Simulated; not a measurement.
Reaction (ligand exchange at a Ge–C bond): `C[C](=N)[GeH3]` + `CC#CO` → `CC#C[O][GeH3]` + `CC=N`

Isolated molecules relaxed with PBE0-D4/def2-TZVP; ΔE leaves out vibrations. CBS: MP2 limit from def2 TZ/QZ plus the TZ coupled-cluster correction, frozen cores. Functionals use def2-TZVPP. B3LYP here is the variant with VWN-RPA as its local correlation; programs differ in this. For Ge outer-core shells are correlated without core-valence functions, which leaves a few kJ/mol of doubt a bond. Scalar relativity is left out up to krypton. Each species was taken in one conformer, which may not be the lowest.

(1) Is it downhill or uphill in electronic energy at CCSD(T)/CBS, and by how much? (Best estimate.)

(2) What do these levels give: PBE0-D4, ωB97M-V, B2PLYP, PBE0, B3LYP, MP2/def2-TZVPP, CCSD(T)/def2-TZVPP, HF/def2-QZVPP, SCS-MP2/def2-QZVPP, HF/CBS(def2), MP2/CBS(def2), CCSD/CBS(def2)? (Best estimate.)

Largest T1 diagnostic among the species: 0.012.

Answers

(1) Computed: Downhill: ΔE = -52.6 kJ/mol.

(2) Computed: PBE0-D4 -50.5, ωB97M-V -55.3, B2PLYP -61.5, PBE0 -51.9, B3LYP -61.0, MP2/def2-TZVPP -58.0, CCSD(T)/def2-TZVPP -56.5, HF/def2-QZVPP -79.3, SCS-MP2/def2-QZVPP -61.5, HF/CBS(def2) -79.5, MP2/CBS(def2) -54.1, CCSD/CBS(def2) -54.8 kJ/mol.

From PBE to PBE0 (25 % exact exchange), in def2-TZVPP and without D4, ΔE moves by −3.2 kJ/mol. In def2-TZVPP, CCSD(T) changes the Hartree–Fock value by +21.5 kJ/mol (the triples alone add +2.2 kJ/mol) and MP2 changes it by +20.0 kJ/mol.

Wall times of runs on species here (8 to 11 atoms): PBE0-D4/def2-TZVPP single point (4 runs), 1.1 to 3.3 s each; wB97M-V/def2-TZVPP single point (4 runs), 3.6 to 13 s each; PBE0-D4/def2-TZVP relaxation (4 runs), 12 to 67 s each; CCSD(T)/def2-TZVPP single point (4 runs), 12 s to 4.4 min each. They ran on 2 to 4 threads of Arm Neoverse V1 or Intel Xeon Platinum 8488C (where recorded). Some hosts were shared with other jobs. The program was a development build.
